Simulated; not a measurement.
The gradient vanishes at this geometry of C2H5ClSi.

```xyz
9

C      1.4511     0.2426     0.5954
C      0.5436    -0.2677    -0.2433
Si    -1.3094     0.0469    -0.1915
Cl     1.0474    -1.3408    -1.5419
H      1.1287     0.9081     1.3985
H      2.5173     0.0222     0.5143
H     -2.0318    -1.2467    -0.0049
H     -1.5989     0.9676     0.9502
H     -1.7479     0.6679    -1.4768
```
Charge 0, spin multiplicity 1.

Problem. Minimum or saddle, according to PBE/def2-TZVP, restricted?

Solution. Minimum. Modes (cm⁻¹): 135, 180, 313, 326, 522, 631, 641, 708, 760, 884, 894, 900, 914, 1075, 1366, 1601, 2168, 2183, 2183, 3071, 3159. Another start of this set ends 28.7 kcal/mol lower at this level (C=[Si](C)Cl; Cs).
